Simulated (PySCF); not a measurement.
Mt⁹⁰⁺: ionisation energy

Mt⁹⁰⁺ [Ar] 3d1 [3d3/2^1, M_J = 3/2] → Mt⁹¹⁺ [Ar], as a difference of total energies. All numbers are calculated (PySCF 2.14, the two-component X2C-1e Hamiltonian, in an uncontracted even-tempered set (14 s from 42 bohr⁻², ratio 2.8; 13 p from 54 bohr⁻², ratio 2.8; 8 d from 54 bohr⁻², ratio 2.8; 3 f from 170 bohr⁻², ratio 3)). Correlated levels: [Ne] frozen; the 58 highest virtual spinors dropped. "Screened" scales the spin-orbit matrix elements by Boettger's factors to mimic the two-electron term; Breit and QED terms are absent.

| method | ionisation energy (eV) |
| --- | --- |
| GHF (spin-free) | 13628.9 |
| GMP2 (spin-free) | 13628.6 |
| GHF (screened spin-orbit) | 13908.0 |
| GMP2 (screened spin-orbit) | 13907.9 |

Breit and QED terms and the two-electron picture change are absent.

The spin-free rows lack the spin-orbit shift.

For comparison: 13900 ± 300 eV (theoretical estimate listed by NIST; NIST Atomic Spectra Database, ionization energies).
